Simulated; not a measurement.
Species: Sc3+. Configuration: [Ar].

Calculated with a radial shooting solver on a logarithmic mesh with Libxc functionals: scalar-relativistic Kohn-Sham, PBE, spin-polarised, spherical densities, finite nucleus; Fermi nuclear charge, rms radius 3.5459 fm.

Energy parts (eV):
part                      energy
total                 -20746.460
kinetic                20905.897
electron-nucleus      -48704.317
Hartree                 8087.944
exchange-correlation   -1035.984

Orbitals (lengths in bohr, moments of r in powers of bohr; r(max) is where P^2 peaks):
orbital,occ.,eigenvalue (eV),<r>,<r^4>,r(max)
1s,2,-4429.809,0.07305,0.0001327,0.04780
2s,2,-507.5311,0.3435,0.03444,0.2836
2p,6,-421.4081,0.3077,0.02832,0.2324
3s,2,-86.4298,1.056,2.608,0.9205
3p,6,-64.6025,1.129,3.751,0.9566
3d,0,-32.3011,1.360,10.57,1.010
4s,0,-24.9238,2.719,100.2,2.496

The highest occupied level is 3p at -64.603 eV. Summed over all electrons, <r^2> = 12.50 bohr^2, which gives a Langevin (diamagnetic) susceptibility term of -9.9 x 10^-6 cm^3/mol.

Time and hardware: the calculation behind this took 2.6 s of wall time on one thread (processor not recorded).
